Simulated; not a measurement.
Values are calculated unless marked as measured or tabulated.
Question: Level of theory: non-relativistic Kohn-Sham, LDA (Slater exchange, Perdew-Wang correlation), spin-polarised, spherical densities, point nucleus; open shells are filled with parallel spins first (spin-orbit coupling, left out, can overturn this in heavy ions) (a radial shooting solver on a logarithmic mesh with Libxc functionals). Response by self-consistent Sternheimer equations with the Hartree and adiabatic LDA kernel. For heavy and open-shell atoms this level of theory can miss by tens of per cent. Rank Db6+, Db+, Db3+, Db5+, Db4+, Db2+, Db (NIST ground configurations) by static dipole polarisability, largest first.

Answer: Db 128.4, Db+ 72.24, Db2+ 40.27, Db3+ 8.767, Db4+ 5.657, Db5+ 3.931, Db6+ 3.413 bohr^3.

Run times: 7 timed runs behind this needed 2.2 to 2.8 s of wall time each (median 2.5 s), on one thread (processor not recorded).
